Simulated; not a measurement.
The numbers below are computed, except where a source is named.
Dispersion coefficients C6 (hartree bohr^6) between ground-configuration atoms and ions, from the Casimir-Polder integral (3/pi) of alpha_A(iw) alpha_B(iw). Code: a radial shooting solver on a logarithmic mesh with Libxc functionals. Model: non-relativistic Kohn-Sham, LDA (Slater exchange, VWN5 correlation), spin-unpolarised, spherical densities, point nucleus. Response by self-consistent Sternheimer equations with the Hartree and adiabatic LDA kernel.

C6       Zn    Ga+   Ge2+   As3+   Se4+   Br5+   Kr6+   Rb7+   Sr8+
Zn    278.6
Ga+   155.1  89.36
Ge2+  101.6  59.77  40.51
As3+  72.33  43.18  29.55  21.71
Se4+  54.21  32.74  22.58  16.68  12.88
Br5+  42.12  25.67  17.82  13.23  10.25  8.181
Kr6+  33.62  20.65  14.40  10.74  8.345  6.680  5.468
Rb7+  27.39  16.94  11.87  8.876  6.918  5.552  4.553  3.799
Sr8+  22.69  14.11  9.928  7.448  5.820  4.680  3.846  3.214  2.723

Static polarisabilities (bohr^3): Zn ([Ar] 3d10 4s2) 38.51, Ga+ ([Ar] 3d10 4s2) 17.69, Ge2+ ([Ar] 3d10 4s2) 10.44, As3+ ([Ar] 3d10 4s2) 6.934, Se4+ ([Ar] 3d10 4s2) 4.937, Br5+ ([Ar] 3d10 4s2) 3.685, Kr6+ ([Ar] 3d10 4s2) 2.845, Rb7+ ([Ar] 3d10 4s2) 2.255, Sr8+ ([Ar] 3d10 4s2) 1.825. The combination rule 2 Ca Cb / ((alpha_b/alpha_a) Ca + (alpha_a/alpha_b) Cb) gives 22.49 for Se4+-Ge2+, against 22.58 from the integral.

Timing: 9 timed runs behind this needed 0.67 to 5.7 s of wall time each (median 0.68 s), on one thread (processor not recorded).
